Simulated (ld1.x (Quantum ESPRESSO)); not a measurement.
## Building the TM potential for francium (LDA (PZ), fully relativistic).

The input file (ld1.x (Quantum ESPRESSO) 7.5):

```
&input
   title='Fr', zed=87., rel=2, dft='PZ', iswitch=3,
   config='[Rn] 6d0 7s0.75 7p0.25', rel_dist='average',
   nld=5, rlderiv=4.55, eminld=-3.0, emaxld=5.0, deld=0.02
 /
 &inputp
   pseudotype=2, tm=.true., lloc=1,
   nlcc=.false.,
   file_pseudopw='Fr.UPF', file_wfcaegen='ae.wfc', file_wfcncgen='nc.wfc', file_beta='beta', file_chi='chi'
 /
3
7S  1  0   0.75   0.00  4.20  4.20  0.0
6D  3  2   0.00   0.00  4.20  4.20  0.0
6P  2  1   6.00   0.00  3.50  3.50  0.0
 &test
   configts(1)='6p6 6d0 7s0.75 7p0.25'
 /
```

Command:

```bash
ld1.x < Fr.in > Fr.out
```

Resulting log (shortened: banner, matrices, multipoles, cross overlaps and the repeated all-electron block are left out):

```
[... start of the log left out ...]
     --------------------- Generating NC pseudopotential ---------------------

      Generating local pot.: lloc=1, j= 0.50, matching radius rcloc =   3.5000

      Generating local pot.: lloc=1, j= 1.50, matching radius rcloc =   3.5000

     Fully relativistic calculation: |psi|^2

     Wfc 7S LC norm =  0.99998094 SC norm =  0.00001817 missing  0.00000089

     Wfc 6D LC norm =  0.99998448 SC norm =  0.00001531 missing  0.00000021

     Wfc 6D LC norm =  0.99998722 SC norm =  0.00001084 missing  0.00000194

      Wfc   7S  rcut= 4.196  Using Troullier-Martins method

      Wfc   6D  rcut= 4.196  Using Troullier-Martins method

      Wfc   6D  rcut= 4.196  Using Troullier-Martins method

       Warning: n=3, l=1 expected 1 nodes, found 0
       Setting wfc to zero for this iteration
       (This warning will only be printed once per wavefunction)

     ------------------- End of pseudopotential generation -------------------

 classical turning point too close to mesh           7           1           1
 classical turning point too close to mesh           7           1          -2
     Computing logarithmic derivative in   4.55107

 %%%%%%%%%%%%%%%%%%%%%%%%%%%%%%%%%%%%%%%%%%%%%%%%%%%%%%%%%%%%%%%%%%%%%%%%%%%%%%
     Error in routine run_pseudo (1):
     Errors in PS-KS equation
 %%%%%%%%%%%%%%%%%%%%%%%%%%%%%%%%%%%%%%%%%%%%%%%%%%%%%%%%%%%%%%%%%%%%%%%%%%%%%%

     stopping ...
```

The run stopped because the pseudo-atom solver did not find the valence states with the expected number of nodes, which is the usual sign of a ghost state.

The run took about 0.62 s on one core of a shared server CPU.
